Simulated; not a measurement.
CH4B2FGa. Total charge 0; spin multiplicity 1. The bonds changed during the relaxation, so this is another structure than the one it started from.

Cartesian coordinates in Å:
```
B -0.582 -0.335 -0.339
Ga -0.027 -2.432 -0.063
C -0.004 1.138 0.019
B 0.862 -0.006 0.493
F 1.992 -0.235 1.136
H -0.521 -0.784 -1.479
H -1.525 -0.819 0.281
H -0.546 1.722 0.761
H 0.351 1.750 -0.808
```

(1) List the harmonic frequencies (cm⁻¹, unscaled) at PBE0-D4/def2-TZVP. (An estimate is asked.)

(2) Is this a minimum?

(3) Give the ideal-gas thermochemistry at 298.15 K and 1 bar (rigid rotor, harmonic oscillator; point group Cs, symmetry number 1).

(4) Rotational constants (cm⁻¹)?

Results:

(1) The calculation gave: 78, 121, 260, 324, 382, 457, 593, 622, 808, 854, 876, 916, 1020, 1034, 1123, 1353, 1481, 2371, 2403, 3108, 3177.

(2) Yes, all 21 modes are real.

(3) Zero-point energy 139.7 kJ/mol; H(298) − E = 159.1 kJ/mol; entropy 340.2 J/(mol·K), of which translation 169.2, rotation 114.3, vibration 56.7; G(298) − E = 57.6 kJ/mol. Modes under 100 cm⁻¹ are hindered rotations or soft bends, so the harmonic entropy is rough.

(4) 0.1914, 0.06628, 0.05032.

Wall times of runs on this molecule (9 atoms): PBE0-D4/def2-TZVP relaxation, 34 s; PBE0-D4/def2-TZVP vibrational analysis, 2.2 min. They ran on 4 threads of Arm Neoverse V1. The hosts were shared, and the program was a development build.
